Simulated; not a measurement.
Values are calculated unless marked as measured or tabulated.
The neptunium ion Np2+, configuration [Rn] 5f5 (the NIST ground configuration). Code: a radial shooting solver on a logarithmic mesh with Libxc functionals. Model: Dirac Kohn-Sham, OLYP, spin-unpolarised, spherical densities, finite nucleus; open shells are shared between the two j in proportion to 2j + 1; Fermi nuclear charge, rms radius 5.7436 fm.

Radial electron density D(r) = 4 pi r^2 rho(r):

r (bohr),D(r) (e/bohr)
0.001626,44.38
0.001908,53.31
0.002239,63.44
0.002627,74.69
0.003083,86.83
0.003589,98.84
0.004212,111.4
0.004943,123.2
0.005801,133.3
0.006753,140.5
0.007925,144.6
0.0093,144.8
0.01091,141.4
0.01281,135.6
0.01491,130.1
0.0175,127.1
0.02053,129.7
0.02409,139.2
0.02805,153.4
0.03292,169.2
0.03863,179.4
0.04533,178.7
0.0532,167.3
0.06193,153.2
0.07267,145.9
0.08528,152.7
0.1001,168.2
0.1165,175.7
0.1367,163.5
0.1604,135.2
0.1883,112.3
0.221,111.1
0.2572,123.0
0.3019,126.0
0.3542,106.5
0.4157,75.29
0.4839,52.65
0.5679,42.88
0.6665,39.78
0.7821,34.55
0.9178,26.42
1.068,19.37
1.254,14.49
1.471,11.27
1.727,8.331
2.01,5.529
2.359,3.025
2.768,1.377
3.249,0.5352
3.812,0.1821
4.438,0.05772
5.208,0.01478
6.112,0.003141
7.172,0.0005223

D(r) has 4 maxima, at r = 0.00865, 0.0415, 0.116, 0.285 bohr, and minima at 0.0178, 0.0733, 0.206 bohr, inside which lie 2.07, 10.92, 30.24 electrons.

Time and hardware: the run behind this took 0.23 s of wall time on one thread (processor not recorded).
